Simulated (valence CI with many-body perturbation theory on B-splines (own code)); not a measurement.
# Forbidden lines of Sg35+

Level of theory: configuration interaction combined with many-body perturbation theory (CI+MBPT): three valence electrons over a frozen Dirac-Fock core [Xe] 4f14, radial functions for each j: 7 s, 7 p, 8 d, 6 f, 4 g, 1 h, with the one-electron correlation potential Σ1 (screened to all orders), the two-electron term Σ2, the three-electron term Σ3, Breit, model QED; selected single and double excitations, second order for the rest, scaled by the run's own slope (own B-spline code, finite nucleus).

No measured spectrum was set against this ion. As an estimate, large intervals hold to a few tenths of a per cent, small ones and those within an open d or f shell to about a per cent. The list stops below the first excitations out of the core.

Lines 1 to 50 of 53 in falling wavelength, among levels below 933360 cm⁻¹, chosen from the decays that carry over 1 % of a level's rate. Wavelengths and rates use the calculated energies. Electric multipoles are in the length gauge, E1 and E2 with the static RPA response of the core. Weak lines are less certain than strong ones. Lines between different terms over intervals too small for the method are left out, as are lines whose strength nearly cancels. The highest levels of a list are the least certain.

Levels are named by their leading jj configuration (3d3/2^4 stands for four electrons in 3d with j = 3/2), which in mixed levels can hold well under half, so a name can repeat and another be missing. Letters in brackets count levels of one name in rising energy.

| λ vac (Å) | Upper | Lower | Type | A (s⁻¹) | Branch % |
| --- | --- | --- | --- | --- | --- |
| 3898 | (5d3/2^2 5d5/2) J=7/2 | (5d3/2^2 5d5/2) J=5/2 [a] | M1 | 1.81e+02 | 27.8 |
| 3897 | (5d3/2^2 5d5/2) J=9/2 | (5d3/2^2 5d5/2) J=5/2 [a] | E2 | 1.10e-04 | 100.0 |
| 1820 | (5d3/2^2 5d5/2) J=5/2 [b] | (5d3/2^2 5d5/2) J=7/2 | M1 | 1.77e+02 | 1.0 |
| 1470 | (5d3/2^2 5d5/2) J=5/2 [b] | (5d3/2^2 5d5/2) J=3/2 | M1 | 6.81e+02 | 3.9 |
| 1241 | (5d3/2^2 5d5/2) J=5/2 [b] | (5d3/2^2 5d5/2) J=5/2 [a] | M1 | 2.51e+02 | 1.4 |
| 581.8 | (5d5/2^3) J=3/2 | (5d3/2 5d5/2^2) J=3/2 [b] | M1 | 1.23e+04 | 2.8 |
| 580.9 | (5d3/2 5d5/2^2) J=3/2 [a] | (5d3/2^2 5d5/2) J=5/2 [b] | M1 | 1.04e+04 | 2.6 |
| 554.4 | (5d3/2 5d5/2^2) J=5/2 [a] | (5d3/2^2 5d5/2) J=5/2 [b] | M1 | 5.31e+04 | 23.2 |
| 510.0 | (5d5/2^3) J=5/2 | (5d3/2 5d5/2^2) J=3/2 [b] | M1 | 2.93e+04 | 5.8 |
| 490.6 | (5d3/2 5d5/2^2) J=5/2 [b] | (5d3/2^2 5d5/2) J=5/2 [b] | M1 | 6.15e+04 | 46.2 |
| 489.6 | (5d3/2 5d5/2^2) J=7/2 [b] | (5d3/2^2 5d5/2) J=5/2 [b] | M1 | 1.74e+04 | 16.4 |
| 486.9 | (5d3/2 5d5/2^2) J=7/2 [a] | (5d3/2^2 5d5/2) J=7/2 | M1 | 6.81e+04 | 18.8 |
| 480.5 | (5d5/2^3) J=9/2 | (5d3/2 5d5/2^2) J=11/2 | M1 | 1.51e+04 | 3.6 |
| 476.7 | (5d3/2^2 5d5/2) J=5/2 [a] | (5d3/2^3) J=3/2 | M1 | 2.07e+05 | 100.0 |
| 458.4 | (5d3/2 5d5/2^2) J=9/2 | (5d3/2^2 5d5/2) J=9/2 | M1 | 1.35e+05 | 63.2 |
| 458.3 | (5d3/2 5d5/2^2) J=9/2 | (5d3/2^2 5d5/2) J=7/2 | M1 | 7.77e+04 | 36.5 |
| 456.5 | (5d5/2^3) J=3/2 | (5d3/2 5d5/2^2) J=5/2 [b] | M1 | 1.62e+04 | 3.7 |
| 449.8 | (5d3/2^2 5d5/2) J=3/2 | (5d3/2^3) J=3/2 | M1 | 1.61e+05 | 99.8 |
| 440.4 | (5d3/2 5d5/2^2) J=3/2 [a] | (5d3/2^2 5d5/2) J=1/2 | M1 | 4.28e+04 | 10.5 |
| 433.5 | (5d5/2^3) J=9/2 | (5d3/2 5d5/2^2) J=9/2 | M1 | 1.64e+05 | 39.4 |
| 432.8 | (5d3/2 5d5/2^2) J=7/2 [a] | (5d3/2^2 5d5/2) J=5/2 [a] | M1 | 2.93e+05 | 80.9 |
| 427.3 | (5d3/2 5d5/2^2) J=1/2 | (5d3/2^2 5d5/2) J=1/2 | M1 | 2.53e+05 | 93.0 |
| 425.0 | (5d3/2 5d5/2^2) J=5/2 [a] | (5d3/2^2 5d5/2) J=7/2 | M1 | 7.62e+03 | 3.3 |
| 424.8 | (5d3/2^2 5d5/2) J=7/2 | (5d3/2^3) J=3/2 | E2 | 4.70e+02 | 72.2 |
| 424.8 | (5d3/2^2 5d5/2) J=1/2 | (5d3/2^3) J=3/2 | M1 | 6.00e+04 | 97.8 |
| 424.8 | (5d3/2^2 5d5/2) J=1/2 | (5d3/2^3) J=3/2 | E2 | 1.32e+03 | 2.2 |
| 416.4 | (5d3/2 5d5/2^2) J=3/2 [a] | (5d3/2^2 5d5/2) J=3/2 | M1 | 2.46e+05 | 60.6 |
| 415.4 | (5d3/2 5d5/2^2) J=11/2 | (5d3/2^2 5d5/2) J=9/2 | M1 | 8.28e+04 | 99.4 |
| 412.4 | (5d5/2^3) J=3/2 | (5d3/2 5d5/2^2) J=5/2 [a] | M1 | 1.36e+05 | 31.3 |
| 411.8 | (5d5/2^3) J=5/2 | (5d3/2 5d5/2^2) J=7/2 [b] | M1 | 4.63e+04 | 9.2 |
| 411.1 | (5d5/2^3) J=5/2 | (5d3/2 5d5/2^2) J=5/2 [b] | M1 | 7.09e+04 | 14.1 |
| 410.7 | (5d5/2^3) J=9/2 | (5d3/2 5d5/2^2) J=7/2 [a] | M1 | 2.33e+05 | 55.8 |
| 410.3 | (5d5/2^3) J=3/2 | (5d3/2 5d5/2^2) J=1/2 | M1 | 1.06e+05 | 24.3 |
| 404.6 | (5d3/2 5d5/2^2) J=1/2 | (5d3/2^2 5d5/2) J=3/2 | M1 | 1.64e+04 | 6.0 |
| 402.6 | (5d3/2 5d5/2^2) J=5/2 [a] | (5d3/2^2 5d5/2) J=3/2 | M1 | 1.44e+05 | 62.9 |
| 398.8 | (5d5/2^3) J=3/2 | (5d3/2 5d5/2^2) J=3/2 [a] | M1 | 1.61e+05 | 37.0 |
| 398.4 | (5d3/2 5d5/2^2) J=3/2 [b] | (5d3/2^2 5d5/2) J=5/2 [b] | M1 | 1.29e+05 | 66.6 |
| 395.7 | (5d3/2 5d5/2^2) J=3/2 [a] | (5d3/2^2 5d5/2) J=5/2 [a] | M1 | 1.05e+05 | 25.9 |
| 386.5 | (5d3/2 5d5/2^2) J=5/2 [b] | (5d3/2^2 5d5/2) J=7/2 | M1 | 6.35e+04 | 47.8 |
| 385.8 | (5d3/2 5d5/2^2) J=7/2 [b] | (5d3/2^2 5d5/2) J=9/2 | M1 | 3.51e+04 | 33.0 |
| 385.8 | (5d3/2 5d5/2^2) J=7/2 [b] | (5d3/2^2 5d5/2) J=7/2 | M1 | 4.53e+04 | 42.7 |
| 383.2 | (5d3/2 5d5/2^2) J=5/2 [a] | (5d3/2^2 5d5/2) J=5/2 [a] | M1 | 2.28e+04 | 10.0 |
| 375.0 | (5d5/2^3) J=5/2 | (5d3/2 5d5/2^2) J=5/2 [a] | M1 | 1.32e+05 | 26.3 |
| 363.7 | (5d5/2^3) J=5/2 | (5d3/2 5d5/2^2) J=3/2 [a] | M1 | 1.43e+05 | 28.4 |
| 351.6 | (5d3/2 5d5/2^2) J=5/2 [b] | (5d3/2^2 5d5/2) J=5/2 [a] | M1 | 6.13e+03 | 4.6 |
| 351.1 | (5d3/2 5d5/2^2) J=7/2 [b] | (5d3/2^2 5d5/2) J=5/2 [a] | M1 | 6.07e+03 | 5.7 |
| 344.4 | (5d3/2^2 5d5/2) J=5/2 [b] | (5d3/2^3) J=3/2 | M1 | 1.58e+04 | 89.7 |
| 344.4 | (5d3/2^2 5d5/2) J=5/2 [b] | (5d3/2^3) J=3/2 | E2 | 7.12e+02 | 4.0 |
| 337.1 | (5d5/2^3) J=5/2 | (5d3/2 5d5/2^2) J=7/2 [a] | M1 | 7.55e+04 | 15.1 |
| 326.9 | (5d3/2 5d5/2^2) J=3/2 [b] | (5d3/2^2 5d5/2) J=1/2 | M1 | 3.04e+03 | 1.6 |

Timing: the calculation behind this took 57 s on one thread of Intel Xeon at 2.3 GHz. The host was shared, so the time is rough.
